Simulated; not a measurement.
Geometry (Å), basis def2-TZVPD:
```xyz
9

C     -1.57134    -0.10320     0.09732
C     -0.29556    -0.64765    -0.47487
C      0.93663    -0.10156    -0.18603
O      1.23430     0.88462     0.55435
H     -2.12889    -0.82711     0.71595
H     -1.32490     0.74824     0.73775
H     -2.28545     0.25576    -0.66347
H     -0.33558    -1.50430    -1.14281
H      1.78205    -0.63504    -0.70076
```

Output of a run of the program:

```
WARN dft: RAYON_NUM_THREADS=4 ignored (pool sized by the plan → 4); use --threads N
Functional definition: BLYP
integrals: 0.08 GiB planned
961 factors; their error is unknown
mean field: 0.80 GiB planned
mean field evaluation 1: about -5232.5126 eV, gradient 5.5e1 eV
mean field evaluation 2: about -5181.9667 eV, gradient 1.3e2 eV
mean field evaluation 4: about -5238.6221 eV, gradient 2.4e1 eV
mean field evaluation 8: about -5239.8924 eV, gradient 3.9e-1 eV
mean field evaluation 16: about -5239.8564 eV, gradient 2.8e-4 eV
mean field -5239.85642798 eV, -192.5611720258 hartree, gradient 1.0e-5 eV, S^2 0.000000; 0 other end points of the search recorded, 0 dependent functions left out
the calculation of the forces begins
reference -5239.85681062 eV, -192.5611860878 hartree; 16, 16 occupied and 180, 180 virtual orbitals, 961 factors
Total energy: -5239.85681062 eV, -192.5611860878 hartree
Atom 0 at    -1.571343    -0.103202     0.097320 Å, force    -0.024442    -0.022054    -0.014539 eV/Å
Atom 1 at    -0.295564    -0.647652    -0.474872 Å, force    -0.261257    -0.084770    -0.036895 eV/Å
Atom 2 at     0.936634    -0.101559    -0.186026 Å, force     0.125172    -0.492367    -0.400722 eV/Å
Atom 3 at     1.234300     0.884616     0.554352 Å, force     0.254925     0.794761     0.594967 eV/Å
Atom 4 at    -2.128894    -0.827110     0.715947 Å, force    -0.137345    -0.146913     0.133926 eV/Å
Atom 5 at    -1.324896     0.748241     0.737746 Å, force     0.001983     0.182975     0.143413 eV/Å
Atom 6 at    -2.285448     0.255756    -0.663474 Å, force    -0.169901     0.078278    -0.152936 eV/Å
Atom 7 at    -0.335581    -1.504297    -1.142809 Å, force     0.005171    -0.188450    -0.148523 eV/Å
Atom 8 at     1.782053    -0.635035    -0.700761 Å, force     0.205693    -0.121457    -0.118690 eV/Å
Dipole moment:    -0.533592    -0.264438    -0.147029 e Å
```

Q: Write an input that produces this run.

A: This is not unique; one that fits is 
Input:
```yaml
crystal:
  periodic: [false, false, false]
  atoms:
    - {symbol: C, position_ang: [-1.57134258, -0.10320247, 0.09732003]}
    - {symbol: C, position_ang: [-0.29556389, -0.64765176, -0.47487173]}
    - {symbol: C, position_ang: [0.93663436, -0.10155905, -0.18602622]}
    - {symbol: O, position_ang: [1.23429987, 0.88461565, 0.55435240]}
    - {symbol: H, position_ang: [-2.12889433, -0.82710984, 0.71594699]}
    - {symbol: H, position_ang: [-1.32489634, 0.74824106, 0.73774572]}
    - {symbol: H, position_ang: [-2.28544814, 0.25575555, -0.66347399]}
    - {symbol: H, position_ang: [-0.33558096, -1.50429711, -1.14280908]}
    - {symbol: H, position_ang: [1.78205344, -0.63503520, -0.70076135]}
basis:
  gaussian:
    orbitals: def2-TZVPD
hamiltonian:
  xc: {name: BLYP}
total_charge: -1
output: {forces: true}
```
